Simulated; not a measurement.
Reaction (ligand exchange at the Si–C bond): `C=CC[SiH](F)F` + NH₃ → `N[SiH](F)F` + propene

Calculated with an electronic-structure code (gas phase, PBE0-D4/def2-TZVP geometries, no zero-point term in ΔE). CCSD(T)/CBS is the MP2 limit (def2-TZVPP, def2-QZVPP) plus CCSD(T) − MP2 in def2-TZVPP, frozen cores. This one scheme is used for every species. DFT in def2-TZVPP. One conformer a species, not always the lowest.

(1) Is it downhill or uphill in electronic energy at CCSD(T)/CBS, and by how much? (Best estimate.)

(2) What do these levels give: revPBE-D4, BLYP-D4, r2SCAN-D4, r2SCANh-D4, ωB97M-V, MP2/def2-TZVPP? (Estimate.)

Largest T1 diagnostic among the species: 0.011.

Answers

(1) The program gave: Downhill: ΔE = -68.1 kJ/mol.

(2) The calculation gave: revPBE-D4 -58.6, BLYP-D4 -64.9, r2SCAN-D4 -68.1, r2SCANh-D4 -69.1, ωB97M-V -68.7, MP2/def2-TZVPP -68.4 kJ/mol.

In def2-TZVPP, CCSD(T) changes the Hartree–Fock value by +17.4 kJ/mol (the triples alone add +2.7 kJ/mol) and MP2 changes it by +17.1 kJ/mol. The D4 term adds +5.9 kJ/mol with B3LYP and +3.6 kJ/mol with PBE0; it sums over pairs of atoms, weighted by their polarisabilities, and B3LYP, whose exchange is more repulsive, gets the larger term. From PBE to PBE0 (25 % exact exchange), in def2-TZVPP and without D4, ΔE moves by −4.0 kJ/mol.

B3LYP here is the variant with VWN-RPA as its local correlation; programs differ in this.

Wall-clock times of runs on species here (4 to 12 atoms): revPBE-D4/def2-TZVPP single point (4 runs), 0.56 to 4.2 s each; PBE0-D4/def2-TZVP vibrational analysis (4 runs), 7.5 s to 5.9 min each. They ran on 2 to 4 threads of AMD EPYC 7R13 or Arm Neoverse N1 (where recorded). Some hosts were shared with other jobs. The program was a development build.
